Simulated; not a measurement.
C2H2Cl (SMILES C=[C-]Cl), charge -1, singlet, geometry from GFN2-xTB (a gas-phase anion, which may not be bound at this level); the program with HF/6-31G**.

This input is right and runs as meant.

Input for the program:
Input:
```yaml
crystal:
  periodic: [false, false, false]
  atoms:
    - {symbol: C, position_ang: [-0.11782134, 0.97244023, 0.00402460]}
    - {symbol: C, position_ang: [1.20949826, 1.06784053, 0.01132795]}
    - {symbol: Cl, position_ang: [-0.59700984, -0.85895942, -0.00717248]}
    - {symbol: H, position_ang: [1.97685805, 0.28124257, 0.01154024]}
    - {symbol: H, position_ang: [1.62224777, 2.07938296, 0.01827654]}
basis:
  gaussian:
    orbitals: 6-31G__.json
hamiltonian:
  xc: hf
total_charge: -1
```
The basis file holds 6-31G** in the JSON format of the Basis Set Exchange.

It converges to -536.29494 Eh.

Edit:
```diff
-    - {symbol: H, position_ang: [1.97685805, 0.28124257, 0.01154024]}
+    - {symbol: H, position_ang: [1.43970620, 0.83186114, 0.01139164]}
```

Predict the outcome of the edited job.

Two atoms were placed far too close. The run ends without an error, but with the wrong result: -533.42264 Eh against -536.29494 Eh for the correct input (2.87 Eh).

Edit:
```diff
 crystal:
-  periodic: [false, false, false]
   atoms:
```

What happens when this is run?

periodic was left out. The program stops before any SCF cycle: `Error: YAML parse error: error: line 2 column 3: crystal: missing field 'lattice' (a structure is typed as 'lattice' and 'atoms', a molecule's as 'atoms' in Å alone, or read from a run's directory, 'checkpoint')`.

Edit:
```diff
 total_charge: -1
+scf:
+  occupations: {method: fixed}
```

What does the program do after this edit?

A plane-wave key was typed in a Gaussian-basis run. The program stops before any SCF cycle: `Error: invalid value for 'basis.gaussian': such a run doesn't read scf.occupations; remove what it names`.

Edit:
```diff
 total_charge: -1
+accuracy: tight
```

What does the program do after this edit?

accuracy has a value that isn't offered. The program stops before any SCF cycle: `Error: YAML parse error: error: line 15 column 1: unknown variant 'tight', expected one of low, medium, high`.
